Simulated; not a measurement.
Mulliken charges of `C[O][Mg][CH3]` from r2SCAN/def2-TZVPP (PBE0-D4/def2-TZVP geometry).

| atom | x (Å) | y (Å) | z (Å) | charge (e) |
| --- | --- | --- | --- | --- |
| C1 | -0.666 | 2.049 | -1.323 | 0.055 |
| O2 | -0.299 | 0.936 | -0.606 | -0.639 |
| Mg3 | 0.171 | -0.497 | 0.317 | 0.889 |
| C4 | 0.721 | -2.176 | 1.399 | -0.650 |
| H5 | -1.153 | 1.783 | -2.274 | 0.026 |
| H6 | -1.374 | 2.681 | -0.767 | 0.026 |
| H7 | 0.200 | 2.681 | -1.572 | 0.026 |
| H8 | 0.377 | -3.096 | 0.917 | 0.089 |
| H9 | 0.299 | -2.161 | 2.409 | 0.089 |
| H10 | 1.808 | -2.251 | 1.502 | 0.089 |

Problem. By hand: the dipole of these point charges (1 e Å = 4.8032 D).

Solution. Σ q r = (-0.002, 0.005, -0.003) e Å, of length 0.006 e Å = 0.03 D.

Problem. How does the dipole of the full density compare? (An estimate is asked.)

Solution. Computed: (0.021, -0.066, 0.042) e Å, 0.39 D; the point charges give 0.08 times that, at 176° from its direction, so they point the opposite way.

Point charges leave out the atoms' own dipoles, such as those of lone pairs, and Mulliken's split depends on the basis, so the two needn't agree.

Wall-clock times of runs on this molecule (10 atoms): PBE0-D4/def2-TZVPP single point, 3.2 s; PBE0-D4/def2-TZVP relaxation, 24 s; PBE0-D4/def2-TZVP vibrational analysis, 2.4 min. They ran on 2 threads (processor not recorded). The program was a development build.
